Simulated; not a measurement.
Reactions of `C[CH2][AlH][SiH3]`.

Isolated molecules relaxed with PBE0-D4/def2-TZVP; ΔE leaves out vibrations. CCSD(T)/CBS is the MP2 limit (def2-TZVPP, def2-QZVPP) plus CCSD(T) − MP2 in def2-TZVPP, frozen cores. This one scheme is used for every species. Double bonds are as drawn, so ΔE can hold a change between cis and trans. DFT in def2-TZVPP. def2 core potentials past Kr. For Br, I, Mg, Se outer-core shells are correlated without core-valence functions, which leaves a few kJ/mol of doubt a bond. Scalar relativity is left out up to krypton. One conformer a species, not always the lowest.

| reaction | CCSD(T)/CBS(def2) (eV) |
| --- | --- |
| `C[CH2][AlH][SiH3]` + `[OH][Al]([SH])[Cl]` → `[SiH3][O][Al]([SH])[Cl]` + `C[CH2][AlH2]` | -1.02 |
| `C[CH2][AlH][SiH3]` + H₂Se → `C[CH2][AlH][SeH]` + SiH₄ | -1.37 |
| `C[CH2][AlH][SiH3]` + `NB[SeH]` → `[SiH3]NB[SeH]` + `C[CH2][AlH2]` | -0.36 |
| `C[CH2][AlH][SiH3]` → `C[SiH](C)[AlH2]` | ? |
| `C[CH2][AlH][SiH3]` + `Br[SiH]1BC1` → `[SiH3][SiH]1BC1` + `C[CH2][AlH][Br]` | -0.86 |
| `C[CH2][AlH][SiH3]` + `[OH][Mg][N]([SiH3])[SiH3]` → `[SiH3][O][Mg][N]([SiH3])[SiH3]` + `C[CH2][AlH2]` | -1.20 |
| `C[CH2][AlH][SiH3]` + H₂ → `[CH3][AlH][SiH3]` + CH₄ | ? |
| `C[CH2][AlH][SiH3]` + `I[SiH]1CO1` → `C[CH2][AlH][I]` + `[SiH3][SiH]1CO1` | -0.77 |
| `C[CH2][AlH][SiH3]` + `B/C=C/CC` → `B/C=[CH]/[AlH][SiH3]` + `CCCC` | ? |
| `C[CH2][AlH][SiH3]` → `[AlH2][SiH3]` + `C=C` | 1.40 |

Q: Fill in the missing values. (Estimate.)

A: the program gave: `C[CH2][AlH][SiH3]` → `C[SiH](C)[AlH2]`: -0.44 eV; `C[CH2][AlH][SiH3]` + H₂ → `[CH3][AlH][SiH3]` + CH₄: -0.87 eV; `C[CH2][AlH][SiH3]` + `B/C=C/CC` → `B/C=[CH]/[AlH][SiH3]` + `CCCC`: 0.00 eV.

Largest T1 diagnostic: 0.015, for `[SiH3][SiH]1CO1`.

Wall-clock times of runs on species here (2 to 15 atoms): PBE0-D4/def2-TZVPP single point (26 runs), 0.05 to 7.5 s each on 2 to 4 threads, plus one NVIDIA H100 GPU for one of the runs; PBE0-D4/def2-TZVP vibrational analysis (21 runs), 0.15 s to 4.9 min each on 2 to 4 threads, plus one NVIDIA H100 GPU for one of the runs. They ran on various AMD EPYC, Arm Neoverse and Intel Xeon processors (where recorded). Some hosts and some GPUs were shared with other jobs. The program was a development build.
